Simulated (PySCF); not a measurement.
Geometry:
```
atom   x (Å)   y (Å)   z (Å)
  O1   2.428   0.366  -0.390
  C2   1.109   0.128  -0.199
  C3   0.534  -1.044  -0.679
  C4  -0.813  -1.289  -0.486
  C5  -1.611  -0.378   0.185
  C6  -1.059   0.795   0.672
  C7   0.284   1.029   0.472
  F8   0.852   2.176   0.940
  H9   2.662   1.218   0.005
 H10   1.164  -1.746  -1.201
 H11  -1.243  -2.203  -0.866
 H12  -2.661  -0.577   0.332
 H13  -1.651   1.526   1.199
```

No solvent model, single conformer, relativity neglected. Geometry: GFN2-xTB; shielding tensors at PBE0/pcSseg-1 (GIAO); PySCF 2.14.

Shifts are taken against calculated references (same method and geometry level): TMS for 13C (σ = 186.93 ppm), 1H (σ = 31.72 ppm); 17O (σ = 336.08 ppm) vs H2O; 19F (σ = 170.95 ppm) against CFCl3.

```
atoms  nucleus  count  Hirshfeld charge  δ (ppm)
  H11       1H      1              0.05     7.36
  H12       1H      1              0.05        ?
   C6      13C      1             -0.07    121.3
   F8      19F      1             -0.09   -161.3
   C4      13C      1             -0.05        ?
  H13       1H      1              0.06        ?
  H10       1H      1              0.06     7.33
   O1      17O      1             -0.18    100.1
   C7      13C      1              0.06    160.0
   C5      13C      1             -0.06        ?
   H9       1H      1              0.17     5.11
   C2      13C      1              0.06    152.1
   C3      13C      1             -0.06    122.3
```

Task: Fill in the missing shifts.

Result: 
- C4: 130.5 ppm, aromatic CH; the aromatic region
- C5: 124.5 ppm, aromatic CH
- H13: 7.39 ppm, hydrogen on an aromatic CH; aromatic region
- H12: 7.06 ppm, hydrogen on an aromatic CH; aromatic region

OH and NH positions are those of a molecule without intermolecular hydrogen bonds; in solution they move with solvent, concentration and temperature, and exchange usually removes their couplings. Shifts are as computed. Against solution values, carbons near 30 ppm lie about +3 ppm off and those near 130 ppm about +5 ppm. Of 1211 compounds with measured shifts, 218 miss one by over three times the rms of a fit or turn the order of signals round; such compounds aren't used in these exercises. Unscaled 19F shifts against computed CFCl3 carry errors that often reach 10 to 50 ppm. Experimental scales use liquid or dissolved standards, which lie at an offset from isolated H2O (liquid H2O: subtract about 36 ppm).

The PBE0/pcSseg-1 NMR shielding run behind this (13 atoms in its input) took 17 s (wall time) on one thread (processor not recorded).
